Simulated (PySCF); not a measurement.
A series of related molecules.

All values: wB97X-D/def2-SVPD (PySCF) at GFN2-xTB geometries, gas phase, one conformer each. Core orbitals are frozen in the response; Δα² is half the sum of the squared differences of the principal polarisabilities.

Problem. Rank by HOMO energy, lowest first.
A. `CC(=O)C1=C(C#N)OC=P1`
B. `COc1cocp1`
C. `CCc1cocp1`
D. `CC(=O)c1pcoc1F`
E. `CC(=O)c1pcoc1C`
F. `COC(=O)c1cocp1`

Solution. A (-9.56 eV), D (-9.19 eV), F (-9.05 eV), E (-8.81 eV), C (-8.63 eV), B (-8.38 eV).

Problem. Rank by dipole moment, highest first.
A. `[CH3:1][CH2:2][c:3]1[cH:4][o:5][cH:6][p:7]1` with C1–C2–C3–C4 112°
B. `CN(C)c1cocp1`
C. `[CH3:1][O:2][c:3]1[cH:4][o:5][cH:6][p:7]1` with C1–O2–C3–C4 180°
D. `Fc1cocp1`
E. `[CH3:1][C:2](=[O:3])[c:4]1[cH:5][o:6][cH:7][p:8]1` with C1–C2–C4–C5 180°
F. `[CH3:1][C:2](=[O:3])[c:4]1[p:5][cH:6][o:7][c:8]1[F:9]` with C1–C2–C4–P5 180°

Solution. F (2.84 D), E (2.30 D), B (1.95 D), D (1.64 D), A (1.31 D), C (0.58 D).

Problem. Rank by polarisability anisotropy Δα, highest first.
A. `[CH3:1][O:2][c:3]1[cH:4][o:5][cH:6][p:7]1` with C1–O2–C3–C4 180°
B. `[CH3:1][C:2](=[O:3])[c:4]1[p:5][cH:6][o:7][c:8]1[C:9]#[N:10]` with C1–C2–C4–P5 180°
C. `[CH3:1][C:2](=[O:3])[c:4]1[p:5][cH:6][o:7][c:8]1[CH3:9]` with C1–C2–C4–P5 0°
D. `Fc1cocp1`
E. `[CH3:1][C:2](=[O:3])[c:4]1[p:5][cH:6][o:7][c:8]1[F:9]` with C1–C2–C4–P5 180°
F. `[CH3:1][CH2:2][c:3]1[cH:4][o:5][cH:6][p:7]1` with C1–C2–C3–C4 112°

Solution. B (9.52 Å³), C (7.25 Å³), E (6.47 Å³), A (5.27 Å³), F (4.74 Å³), D (3.94 Å³).

All values together:

| SMILES | change | formula | μ (D) | HOMO (eV) | LUMO (eV) | α (Å³) | Δα (Å³) | electrons | α per electron (Å³) |
| --- | --- | --- | --- | --- | --- | --- | --- | --- | --- |
| CC(=O)c1cocp1 | parent | C5H5O2P | 2.30 | -9.16 | 0.08 | 12.57 | 6.58 | 66 | 0.190 |
| CC(=O)c1pcoc1C#N | H replaced by CN | C6H4NO2P | 1.97 | -9.56 | -1.06 | 15.27 | 9.52 | 78 | 0.196 |
| CC(=O)c1pcoc1C | H replaced by CH3 | C6H7O2P | 1.78 | -8.81 | 0.24 | 14.50 | 7.25 | 74 | 0.196 |
| CC(=O)c1pcoc1F | H replaced by F | C5H4FO2P | 2.84 | -9.19 | 0.04 | 12.65 | 6.47 | 74 | 0.171 |
| COc1cocp1 | COCH3 replaced by OCH3 | C4H5O2P | 0.58 | -8.38 | 0.77 | 11.27 | 5.27 | 60 | 0.188 |
| CCc1cocp1 | COCH3 replaced by C2H5 | C5H7OP | 1.31 | -8.63 | 0.87 | 12.28 | 4.74 | 60 | 0.205 |
| Fc1cocp1 | COCH3 replaced by F | C3H2FOP | 1.64 | -9.06 | 0.50 | 8.73 | 3.94 | 52 | 0.168 |
| CN(C)c1cocp1 | COCH3 replaced by NMe2 | C5H8NOP | 1.95 | -7.57 | 0.97 | 13.90 | 6.42 | 68 | 0.204 |
| COC(=O)c1cocp1 | COCH3 replaced by COOCH3 | C5H5O3P | 1.05 | -9.05 | 0.42 | 13.34 | 7.19 | 74 | 0.180 |

Conformers: `[CH3:1][C:2](=[O:3])[c:4]1[cH:5][o:6][cH:7][p:8]1` with C1–C2–C4–C5 180°; `[CH3:1][C:2](=[O:3])[c:4]1[p:5][cH:6][o:7][c:8]1[C:9]#[N:10]` with C1–C2–C4–P5 180°; `[CH3:1][C:2](=[O:3])[c:4]1[p:5][cH:6][o:7][c:8]1[CH3:9]` with C1–C2–C4–P5 0°; `[CH3:1][C:2](=[O:3])[c:4]1[p:5][cH:6][o:7][c:8]1[F:9]` with C1–C2–C4–P5 180°; `[CH3:1][O:2][c:3]1[cH:4][o:5][cH:6][p:7]1` with C1–O2–C3–C4 180°; `[CH3:1][CH2:2][c:3]1[cH:4][o:5][cH:6][p:7]1` with C1–C2–C3–C4 112°; `[CH3:1][O:2][C:3](=[O:4])[c:5]1[cH:6][o:7][cH:8][p:9]1` with C1–O2–C3–O4 0°, O2–C3–C5–C6 180°.

Problem. Give the shifts from the parent, `CC(=O)c1cocp1`.

Solution. 
| SMILES | change in μ (D) | change in HOMO (eV) | change in LUMO (eV) | change in mean α (Å³) |
| --- | --- | --- | --- | --- |
| CC(=O)c1pcoc1C#N | -0.33 | -0.40 | -1.14 | +2.70 |
| CC(=O)c1pcoc1C | -0.52 | +0.35 | +0.16 | +1.93 |
| CC(=O)c1pcoc1F | +0.54 | -0.03 | -0.04 | +0.08 |
| COc1cocp1 | -1.72 | +0.78 | +0.69 | -1.30 |
| CCc1cocp1 | -0.99 | +0.53 | +0.79 | -0.29 |
| Fc1cocp1 | -0.66 | +0.10 | +0.42 | -3.84 |
| CN(C)c1cocp1 | -0.35 | +1.59 | +0.89 | +1.33 |
| COC(=O)c1cocp1 | -1.25 | +0.11 | +0.34 | +0.77 |

Problem. How closely does the mean polarisability follow the number of electrons in this set?

Solution. The correlation coefficient is 0.90; α per electron runs from 0.168 to 0.205 Å³.

Time and hardware: 9 timed runs behind this (TDDFT wB97X-D/def2-SVPD; inputs of 8 to 16 atoms) took 15 s to 2.7 min of wall time each (median 51 s), on one thread of various Arm Neoverse processors (where recorded). Some hosts were shared with other jobs, which can slow a run.
